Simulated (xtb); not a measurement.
xtb input (GFN1-xTB):

```bash
xtb mol.xyz --gfn 1 --sp --chrg 0 --uhf 2
```
mol.xyz:
```
5

Zn    -0.16805243     0.59616995    -0.08592024
O      1.09995770    -0.82005192    -0.68158965
H      1.75864739    -1.09174877    -0.02564343
O     -0.67811345    -1.10551258     0.81545117
H     -0.09182857    -1.38883368     1.53235836
```

End of the output:

```
         :::::::::::::::::::::::::::::::::::::::::::::::::::::
         ::                     SUMMARY                     ::
         :::::::::::::::::::::::::::::::::::::::::::::::::::::
         :: total energy             -11.102234419270 Eh    ::
         :: gradient norm              0.030782000852 Eh/a0 ::
         :: HOMO-LUMO gap              5.043036668152 eV    ::
         ::.................................................::
         :: SCC energy               -11.137169440855 Eh    ::
         :: -> electrostatic           0.090471687141 Eh    ::
         :: repulsion energy           0.035781184367 Eh    ::
         :: dispersion energy         -0.000846162782 Eh    ::
         :: halogen bond corr.         0.000000000000 Eh    ::
         :: add. restraining           0.000000000000 Eh    ::
         :: total charge              -0.000000000000 e     ::
         :::::::::::::::::::::::::::::::::::::::::::::::::::::

           -------------------------------------------------
          |                Property Printout                |
           -------------------------------------------------

    * Orbital Energies and Occupations

         #    Occupation            Energy/Eh            Energy/eV
      -------------------------------------------------------------
         1        2.0000           -0.7283085             -19.8183
         2        2.0000           -0.7221361             -19.6503
         3        2.0000           -0.5718713             -15.5614
         4        2.0000           -0.5515478             -15.0084
         5        2.0000           -0.5154882             -14.0271
         6        2.0000           -0.4969203             -13.5219
         7        2.0000           -0.4768769             -12.9765
         8        1.0000           -0.4468978             -12.1607
         9        1.0000           -0.3491256              -9.5002 (HOMO)
        10                         -0.1637975              -4.4572 (LUMO)
        11                         -0.0985803              -2.6825
        12                         -0.0914102              -2.4874
        13                          0.0145113               0.3949
        14                          0.1871824               5.0935
        15                          0.3917671              10.6605
Note: The following floating-point exceptions are signalling: IEEE_DENORMAL
normal termination of xtb
        16                          0.4481259              12.1941
      -------------------------------------------------------------
                  HL-Gap            0.1853282 Eh            5.0430 eV
             Fermi-level           -0.3591745 Eh           -9.7736 eV

  Mulliken/CM5 charges         n(s)   n(p)   n(d)
     1Zn    0.44527  0.55452   1.158  0.397  0.000
     2O    -0.55111 -0.77284   1.762  4.789  0.000
     3H     0.32847  0.49558   0.672  0.000  0.000
     4O    -0.55111 -0.77284   1.762  4.789  0.000
     5H     0.32847  0.49558   0.672  0.000  0.000

Wiberg/Mayer (AO) data.
largest (>0.10) Wiberg bond orders for each atom

 ---------------------------------------------------------------------------
     #   Z sym  total        # sym  WBO       # sym  WBO       # sym  WBO
 ---------------------------------------------------------------------------
     1  30 Zn   0.978 --     2 O    0.475     4 O    0.475
     2   8 O    1.828 --     3 H    0.885     1 Zn   0.475     4 O    0.462
     3   1 H    0.904 --     2 O    0.885
     4   8 O    1.828 --     5 H    0.885     1 Zn   0.475     2 O    0.462
     5   1 H    0.904 --     4 O    0.885
 ---------------------------------------------------------------------------

Topologies differ in total number of bonds
Writing topology from bond orders to xtbtopo.mol

 dipole moment from electron density (au)
     X       Y       Z
   0.9101   0.6073   1.1968  total (Debye):    4.122

           -------------------------------------------------
          | TOTAL ENERGY              -11.102234419270 Eh   |
          | GRADIENT NORM               0.030782000852 Eh/α |
          | HOMO-LUMO GAP               5.043036668152 eV   |
           -------------------------------------------------

------------------------------------------------------------------------
------------------------------------------------------------------------
 total:
 SCF:
```
